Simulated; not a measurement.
The same substitution along the group Cl, Br, I.

Isolated molecules relaxed with PBE0-D4/def2-TZVP; ΔE leaves out vibrations. CCSD(T)/CBS is the MP2 limit (def2-TZVPP, def2-QZVPP) plus CCSD(T) − MP2 in def2-TZVPP, frozen cores. This one scheme is used for every species. DFT in def2-TZVPP. def2 core potentials past Kr. For Br, I outer-core shells are correlated without core-valence functions, which leaves a few kJ/mol of doubt a bond. Scalar relativity is left out up to krypton. One conformer a species, not always the lowest.

| reaction | PBE-D4 (eV) | CCSD(T)/CBS(def2) (eV) |
| --- | --- | --- |
| `C=C[SiH2]Cl` + `OCCO` → `C=COCCO` + `[SiH3]Cl` | 0.42 | 0.51 |
| `C=C[SiH2]Br` + `OCCO` → `C=COCCO` + `[SiH3]Br` | 0.42 | 0.52 |
| `C=C[SiH2]I` + `OCCO` → `C=COCCO` + `[SiH3]I` | 0.41 | 0.52 |

Largest T1 diagnostic: 0.012, for `C=COCCO`.

Wall-clock times of runs on species here: PBE0-D4/def2-TZVP vibrational analysis (6 runs), 13 s to 2.8 min each. They ran on 2 to 4 threads of Arm Neoverse V1 or Intel Xeon at 2.6 GHz (where recorded). Some shared hosts; development build.
